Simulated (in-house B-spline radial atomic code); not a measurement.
Configurations of the neptunium ion Np⁴⁺, with energies counted from [Rn] 5f3. Computed with a radial B-spline atomic code at the basis-set limit: Dirac-Hartree-Fock, average of configuration, Fermi nucleus of rms radius 5.74355 fm. Energies include first-order Breit, QED and recoil terms.

Occupations are held fixed; configurations that lie above the ionisation limit could autoionise.

| configuration | E - E(ref) (eV) | highest orbital | its <r> (bohr) |
| --- | --- | --- | --- |
| [Xe] 4f14 5d10 5f3 6s2 6p5 7s1 | 30.573 | 7s1/2 | 3.036 |
| [Rn] 5f2 9p1 | 35.32 | 9p3/2 | 9.265 |
| [Rn] 5f2 10p1 | 38.475 | 10p3/2 | 12.94 |
| [Rn] 5f2 7g1 | 39.346 | 7g7/2 | 12.36 |
| [Xe] 4f14 5d10 5f3 6s2 6p5 9d1 | 56.663 | 9d5/2 | 11.09 |
| [Xe] 4f14 5d10 5f3 6s2 6p5 10g1 | 62.069 | 10g7/2 | 27.5 |
| [Xe] 4f14 5d9 5f3 6s2 6p6 10s1 | 145.44 | 10s1/2 | 11.52 |

Q: Order these further configurations by energy, lowest first.
A. [Xe] 4f14 5d9 5f3 6s2 6p6 9p1
B. [Xe] 4f14 5d10 5f3 6s2 6p5 6d1
C. [Xe] 4f14 5d9 5f3 6s2 6p6 7p1
D. [Rn] 5f2 5g1
E. [Rn] 5f2 9g1

A: B (27.7 eV), D (32.65 eV), E (42.135 eV), C (126.04 eV), A (143.24 eV).

Q: How far above the reference does [Rn] 5f2 6g1 lie?

A: 36.81 eV; its least bound orbital is 6g7/2 with <r> = 8.545 bohr.

Q: How far above the reference does [Xe] 4f14 5d9 5f3 5g1 6s2 6p6 lie?

A: 140.59 eV; its least bound orbital is 5g7/2 with <r> = 5.345 bohr.

Q: How far above the reference does [Rn] 5f2 9s1 lie?

A: 33.703 eV; its least bound orbital is 9s1/2 with <r> = 8.115 bohr.

Run times: 16 timed runs behind this took 1.6 to 3.8 s of wall time each (median 1.7 s), on one thread (processor not recorded).
